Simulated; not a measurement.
Calculated with an electronic-structure code (gas phase, PBE0-D4/def2-TZVP geometries, no zero-point term in ΔE). CBS: MP2 limit from def2 TZ/QZ plus the TZ coupled-cluster correction, frozen cores. Functionals use def2-TZVPP. B3LYP here is the variant with VWN-RPA as its local correlation; programs differ in this. For Ga outer-core shells are correlated without core-valence functions, which leaves a few kJ/mol of doubt a bond. Scalar relativity is left out up to krypton. One conformer a species, not always the lowest. Close contacts that the SMILES don't draw, and that count in the energies: Ga···O 2.32 Å in `C[CH](O)[GaH2]`; Ga···S 2.70 Å in `N[SiH](S)[GaH2]`.

Reaction (formal exchange of groups at a Ga–C bond): `C[CH](O)[GaH2]` + `N[SiH2]S` → `N[SiH](S)[GaH2]` + `CCO`

Question: Is it downhill or uphill in electronic energy at CCSD(T)/CBS, and by how much? (Best estimate.)

Answer: Computed: Downhill: ΔE = -11.0 kcal/mol.

Question: What do these levels give: BLYP-D4, PBE, BLYP, B3LYP, CAM-B3LYP, MP2/def2-SVP? (An estimate is asked.)

Answer: Computed: BLYP-D4 -11.9, PBE -14.4, BLYP -11.3, B3LYP -11.5, CAM-B3LYP -10.1, MP2/def2-SVP -10.8 kcal/mol.

Largest T1 diagnostic among the species: 0.013.

Leaving LDA and LC-ωPBE aside and taking each functional with its dispersion term where it has one, the values, not all of them listed here, spread over 4.3 kcal/mol, from PBE-D4 to CAM-B3LYP-D4. In def2-TZVPP, CCSD(T) changes the Hartree–Fock value by −1.7 kcal/mol (the triples alone add −0.4 kcal/mol) and MP2 changes it by −1.0 kcal/mol.

Wall-clock times of runs on species here (8 to 11 atoms): BLYP-D4/def2-TZVPP single point (4 runs), 1.6 to 3.6 s each on 2 threads; PBE0-D4/def2-TZVP vibrational analysis (4 runs), 63 s to 2.3 min each on 2 threads, plus one NVIDIA H100 GPU for 2 of the runs. They ran on AMD EPYC 7R13 or Arm Neoverse V1 (where recorded). Some hosts and some GPUs were shared, and the program was a development build.
